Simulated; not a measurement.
Relaxation path of Ge(Me)4 (intended: SMILES [CH3][Ge]([CH3])([CH3])[CH3]) (positions of C1 and Ge2 exchanged). Level of theory: PBE0/def2-TZVP, restricted.

SMILES: [CH3][Ge]([CH3])([CH3])[CH3]
```xyz
17

C      0.0023     0.0003     0.0011
Ge    -0.2048    -1.0613    -1.6657
C     -0.0768     1.9403    -0.4334
C     -1.4700    -0.4526     1.2600
C      1.7520    -0.4274     0.8408
H     -1.1527    -0.8399    -2.1496
H     -0.1752    -2.1270    -1.4504
H      0.5941    -0.8346    -2.3662
H      0.3539     2.5349     0.3697
H     -1.1067     2.2612    -0.5759
H      0.4758     2.1552    -1.3463
H     -2.4352    -0.2429     0.8069
H     -1.4410    -1.5051     1.5231
H     -1.3918     0.1279     2.1749
H      1.8424    -1.4939     1.0217
H      2.5731    -0.1241     0.1982
H      1.8605     0.0890     1.7911
```
Charge 0, spin multiplicity 1.

Energy above the end point at the optimiser's evaluations (trial steps that it rejected included):

(evaluation, kcal/mol): (1, 358.36); (2, 109.54); (3, 22.19); (4, 3.67); (5, 2.18); (6, 0.18); (7, 0.02); (8, 0.00); (9, 0.00); (10, 0.00); (11, 0.00)

Distances along the way (Å):

```csv
evaluation,C1–H6,C1–H7,C1–H8,Ge2–C3
1,2.58,2.58,2.58,3.25
3,2.88,2.88,2.87,2.90
5,2.97,2.96,2.96,2.97
7,2.90,2.90,2.90,2.87
9,2.90,2.90,2.90,2.87
11,2.90,2.90,2.90,2.87
```

Outcome: it rearranges, SMILES C[C](C)(C)[GeH3]; minimum (C3v). The multiplicity was held at 1; other spin states were not compared, and one may lie lower. Another start of this set ends 24.0 kcal/mol lower at this level (the intended structure, SMILES [CH3][Ge]([CH3])([CH3])[CH3]; Td).
